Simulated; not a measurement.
Results of a calculation; reference values are marked as such.
Q: At2+, configuration [Hg] 6p3. Code: a radial shooting solver on a logarithmic mesh with Libxc functionals. Model: Dirac Kohn-Sham, BLYP, spin-unpolarised, spherical densities, finite nucleus; open shells fill j = l - 1/2 first; Fermi nuclear charge, rms radius 5.5391 fm. Some entries of the table are withheld. Estimate them.

orbital  occ.  eigenvalue (hartree)  <r^2> (bohr^2)  <1/r> (bohr^-1)
1s1/2       2             -3516.834       0.0003254            107.1
2s1/2       2             -637.5680        0.004856            26.67
2p1/2       2             -613.5152        0.003394            26.64
2p3/2       4             -517.9525        0.004570            20.80
3s1/2       2             -156.0312         0.03142            9.766
3p1/2       2             -145.0551         0.02843            9.681
3p3/2       4             -123.5138         0.03470            8.150
3d3/2       4                   (1)         0.02632            8.051
3d5/2       6                   (2)         0.02801            7.719
4s1/2       2             -37.23974          0.1490            4.163
4p1/2       2             -32.40942          0.1503            4.055
4p3/2       4             -27.02870          0.1803            3.525
4d3/2       4             -19.16661          0.1847            3.335
4d5/2       6             -18.16319          0.1948            3.218
4f5/2       6              -7.91682          0.2044            2.906
4f7/2       8              -7.67810          0.2102            2.861
5s1/2       2              -7.48668          0.6974            1.771
5p1/2       2              -5.75753          0.7836            1.653
5p3/2       4              -4.65898          0.9532            1.459
5d3/2       4                   (3)           1.387            1.199
5d5/2       6                   (4)           1.481            1.155
6s1/2       2              -1.33793           4.025           0.6857
6p1/2       2              -0.92789           5.446           0.5844
6p3/2       1              -0.79188           6.783           0.5162

A: 
(1) 3d3/2 eigenvalue (hartree): -105.5114
(2) 3d5/2 eigenvalue (hartree): -100.9807
(3) 5d3/2 eigenvalue (hartree): -2.19551
(4) 5d5/2 eigenvalue (hartree): -2.05092

Time and hardware: the run behind this took 0.23 s on one thread (processor not recorded).
